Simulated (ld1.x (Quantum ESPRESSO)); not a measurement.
# rubidium: RRKJ pseudisation with LDA (PZ), fully relativistic reference atom.

rubidium, norm-conserving RRKJ (Kleinman–Bylander form), made with ld1.x (Quantum ESPRESSO) 7.5 (LDA (PZ), fully relativistic). Core [Kr], reference 5s1 5p0. Waves: 5p (bound, empty): rc 3.15 bohr; 4d channel at 0.25 Ry: rc 2.90 bohr; 5s (bound): rc 3.80 bohr. Local part: the s channel. Core correction: a·sin(br)/r model core inside 2.20 bohr. rho0 = 0.01.

Open shells are filled in proportion to 2j + 1 (rel_dist='average').

All-electron outer shells of the reference configuration (LDA (PZ), scalar-relativistic, ld1.x):

```tsv
shell	level (eV)	outermost node (bohr)	outermost maximum (bohr)
4p	-16.03	0.64	1.42
5s	-2.37	1.79	4.22
5p	-0.79	2.20	6.14
```

Question: Does this generation succeed?

Answer: No. ld1.x (Quantum ESPRESSO) 7.5 stopped with "compute_chi: n is too large": the Bessel-function wave could not be built (negative determinant in compute_phi), and the routine for χ then failed on it.

Cost: the run behind this lasted 0.68 s of wall time on one thread (processor not recorded).
